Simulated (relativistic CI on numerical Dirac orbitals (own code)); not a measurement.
**Sensitivity of the levels of Mc⁴⁰⁺ to α and to the nuclear radius**

Computed by Dirac-Coulomb-Breit CI, orbitals from a KLI potential per configuration, derivatives by finite differences, unscaled Slater integrals, QED left out (own radial code, finite nucleus).

Configurations in the expansion (outside the closed core [Kr] 4d10 4f14): 5s2 5p6 5d7, 5s2 5p6 5d6 5f, 5s2 5p5 5d8, 5s2 5p4 5d9, 5s2 5p6 5d6 6s, 5s 5p6 5d8, 5s2 5p6 5d5 6s2, 5p6 5d9. Levels of other configurations are missing.

With x = (α/α₀)² − 1 an excitation energy changes as ω = ω₀ + qx; K = 2q/ω₀ is the relative enhancement. Terms are leading LS components, so labels can repeat. The field-shift factor is F = δν/δ⟨r²⟩ for the transition from the lowest level.

Lowest level 5s2 5p6 5d7 4F_9/2.

| Level | ω₀ (cm⁻¹) | q (cm⁻¹) | K | F (GHz/fm²) |
| --- | --- | --- | --- | --- |
| 5s2 5p6 5d7 2P_3/2 | 31758 | 890.3 | 0.0561 | 1.11 |
| 5s2 5p6 5d7 2D_5/2 | 54092 | 3737 | 0.138 | 6.57 |
| 5s2 5p6 5d7 4F_7/2 | 352481 | 370600 | 2.1 | 188 |
| 5s2 5p6 5d7 4F_9/2 | 373455 | 368100 | 1.97 | 188 |
| 5s2 5p6 5d7 4P_3/2 | 377916 | 370500 | 1.96 | 195 |
| 5s2 5p6 5d7 4P_5/2 | 385721 | 372700 | 1.93 | 195 |
| 5s2 5p6 5d7 2P_1/2 | 387823 | 371100 | 1.91 | 185 |
| 5s2 5p6 5d7 2H_11/2 | 400183 | 368000 | 1.84 | 193 |
| 5s2 5p6 5d7 2F_7/2 | 416989 | 370900 | 1.78 | 198 |
| 5s2 5p6 5d7 2F_5/2 | 424413 | 367100 | 1.73 | 201 |
| 5s2 5p6 5d7 2D_3/2 | 475168 | 370600 | 1.56 | 203 |
| 5s2 5p6 5d7 4F_5/2 | 725411 | 739800 | 2.04 | 376 |
| 5s2 5p6 5d7 4P_3/2 | 736356 | 741800 | 2.01 | 375 |

At this charge energies of transitions that change n are usually good to better than 1 %, and those within a shell (Δn = 0) to a few per cent. Terms inside the open d or f shell come out 10 to 20 % too wide with unscaled integrals.
